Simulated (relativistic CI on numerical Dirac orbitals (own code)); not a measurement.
# Radial parameters of Mc82+

Computed by Dirac-Coulomb-Breit CI, orbitals from a KLI potential per configuration, model QED, unscaled Slater integrals (own radial code, finite nucleus).

Slater integrals F^k, G^k are unscaled and averaged over j, outside the closed core [Ar] 3d10; ζ comes from projecting the Hamiltonian with its Breit term on Σ l·s of the shell.

- 4s2 4p3: F^2(4p,4p) = 450120, ζ(4p) = 6.0162e+06 cm⁻¹; <r>(4p) = 0.217, <r^2>(4p) = 0.05396 (bohr units).
- 4s2 4p2 4d: F^2(4p,4p) = 450090, ζ(4p) = 6.0207e+06, F^2(4p,4d) = 446200, G^1(4p,4d) = 539100, G^3(4p,4d) = 345960, ζ(4d) = 622090 cm⁻¹; <r>(4p) = 0.217, <r^2>(4p) = 0.05396, <r>(4d) = 0.2191, <r^2>(4d) = 0.05517 (bohr units).
- 4s 4p4: F^2(4p,4p) = 450140, G^1(4s,4p) = 575930, ζ(4p) = 6.0125e+06 cm⁻¹; <r>(4s) = 0.2012, <r^2>(4s) = 0.04593, <r>(4p) = 0.217, <r^2>(4p) = 0.05395 (bohr units).

Averages of the first 10 configurations, taken without configuration mixing, which lowers the lowest level and can move excited configurations by several eV; other configurations of the list can lie among them:

```tsv
Configuration	Parity	States	Average energy above the lowest level (eV)
4s2 4p3	odd	20	1118.7
4s2 4p2 4d	even	150	1925.7
4s 4p4	even	30	2094.8
4s2 4p 4d2	odd	270	2738.8
4s2 4p2 4f	odd	210	2374.6
4p5	odd	6	3091.4
4s 4p3 4d	odd	400	2893.3
4s2 4p 4f2	odd	546	3633.3
4s 4p3 4f	even	560	3342.2
4s2 4p 4d 4f	even	840	3183.2
```

Run time: the calculation behind this needed 1.4 s of wall time on one thread (processor not recorded).
